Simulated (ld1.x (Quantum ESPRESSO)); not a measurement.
**Before and after: TM potential for polonium (Po)**

- Element: polonium
- Generator: ld1.x (Quantum ESPRESSO) 7.5
- Type: norm-conserving Troullier–Martins (Kleinman–Bylander form)
- Functional: PBE
- Relativity: fully relativistic
- Frozen core: [Xe] 4f14 5d10
- Valence charge: 6
- Reference configuration: 6s2 6p4
- Partial waves: 6s (bound): rc 1.75 bohr; 6p (bound): rc 2.40 bohr; 6d channel at -0.15 Ry: rc 1.90 bohr
- Local potential: the d channel
- Core correction: none

Open shells are filled in proportion to 2j + 1 (rel_dist='average').

All-electron outer shells of the reference configuration (PBE, scalar-relativistic, ld1.x):

| shell | level (eV) | outermost node (bohr) | outermost maximum (bohr) |
| --- | --- | --- | --- |
| 5p | -106.19 | 0.47 | 0.83 |
| 5d | -33.23 | 0.50 | 0.99 |
| 6s | -16.91 | 0.96 | 1.79 |
| 6p | -5.62 | 1.11 | 2.30 |

Change: core correction a·sin(br)/r model core inside 1.80 bohr.

Cutoffs: the cutoffs (Ry, on a coarse ladder) from which the occupation-weighted sum of valence levels, in a spherical-Bessel basis at the reference potential, stays within 10 and 1 mRy of its value at 400 Ry; they do not see the model core or the augmentation charge, which bear on the density cutoff. Errors are all-electron minus pseudo energies relative to the spin-unpolarised reference configuration.

Question: Predict the effect on cutoff, ghosts and configuration errors.

Answer: The potential gets neither clearly harder nor softer (30 Ry and 50 Ry → 30 Ry and 50 Ry); both files keep a bound ghost (p, s); of the 7 tests that both files solve, the error grows in 6 and shrinks in 0 by more than 15 % and 0.3 meV (median size 5.3 → 59.1 meV). A model core, the more so a compact one, raises the density cutoff, which this test does not measure.

```csv
quantity,base,changed
"cutoff, loose",30 Ry,30 Ry
"cutoff, tight",50 Ry,50 Ry
bound ghosts,"s, p1/2, p3/2","s, p1/2, p3/2"
"error for 6s2 6p3, meV [ΔE 9.39 eV]",-4.0,-8.9
"error for 6s2 6p2, meV [ΔE 26.58 eV]",-22,-59
"error for 6s2 6p1, meV [ΔE 52.33 eV]",-46,-200
"error for 6s2 6p0, meV [ΔE 87.21 eV]",+4.4,-490
"error for 6s2 6p4.3, meV [ΔE -1.44 eV]",0.0,-0.2
"error for 6s1 6p5, meV [ΔE 11.17 eV]",+5.3,-27
"error for 6s0 6p6, meV [ΔE 22.64 eV]",+30,-107
s: phases at 2.59 bohr within 0.05 rad from the reference energy up to (Ry; the scan ends near 5),2.8,2.8
p1/2: phases at 2.59 bohr within 0.05 rad from the reference energy up to (Ry; the scan ends near 5),3.5,3.5
p3/2: phases at 2.59 bohr within 0.05 rad from the reference energy up to (Ry; the scan ends near 5),5.0,5.0
d3/2: phases at 2.59 bohr within 0.05 rad from the reference energy up to (Ry; the scan ends near 5),0.1,0.1
d5/2: phases at 2.59 bohr within 0.05 rad from the reference energy up to (Ry; the scan ends near 5),0.4,0.4
```

 A true bound ghost makes a file unfit for plane-wave use even where its test errors are small: the radial tests pick states by their node count and pass the ghost by.

The phases are scanned on a grid, which can step over a narrow ghost, so a range of agreement may be shorter than given.

Of two timed runs behind this, the shorter took 2 s of wall time and the longer 3 s, on one thread (processor not recorded).
